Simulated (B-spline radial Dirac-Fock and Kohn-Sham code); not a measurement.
Conversion-electron coefficients: Mt, 1540 keV

Z = 109 (meitnerium), transition energy 1540 keV. The computed values come from a radial B-spline solver: a Dirac-Hartree-Slater potential of the neutral atom with a Latter tail (no hole, which puts coefficients of high multipoles low close above an edge), finite nucleus with surface currents. Subshells that would emit electrons below 1 keV are left out, and so is internal pair formation.

```tsv
subshell	electron energy (keV)	E3	E4	E5	M1	M5
K	1361.59	0.0204	0.0346	0.0535	0.0385	0.210
L1	1504.13	0.00502	0.0101	0.0186	0.00788	0.0722
L2	1505.04	0.00363	0.00957	0.0213	0.00161	0.0282
L3	1514.42	0.000141	0.000342	0.000959	1.74e-05	0.00773
M1	1530.43	0.00129	0.00268	0.00508	0.00194	0.0196
M2	1530.89	0.00104	0.00278	0.00629	0.000447	0.00836
M3	1533.15	4.35e-05	0.000108	0.000311	5.21e-06	0.00259
M4	1533.87	7.39e-07	4.34e-06	2.38e-05	5.18e-08	7.41e-05
M5	1534.27	3.09e-07	8.16e-07	2.38e-06	7.51e-08	1.19e-05
N1	1537.30	0.000369	0.000778	0.00147	0.000577	0.00572
N2	1537.52	0.000306	0.000823	0.00187	0.000131	0.00249
N3	1538.16	1.31e-05	3.26e-05	9.48e-05	1.55e-06	0.000796
N4	1538.52	2.62e-07	1.55e-06	8.54e-06	1.83e-08	2.67e-05
N5	1538.62	1.09e-07	2.90e-07	8.53e-07	2.63e-08	4.32e-06
N6	1539.09	1.98e-10	5.77e-10	2.38e-09	2.45e-11	1.69e-08
N7	1539.12	2.64e-10	4.73e-10	1.12e-09	1.01e-10	1.48e-09
total		0.0325	0.0624	0.111	0.0514	0.361
```

Question: For a pure M5 transition, what fraction of decays emits a photon?

Answer: 1/(1 + α) = 0.735 with the total α = 0.361; the total includes the outer subshells that are not listed, and pair formation is not counted.
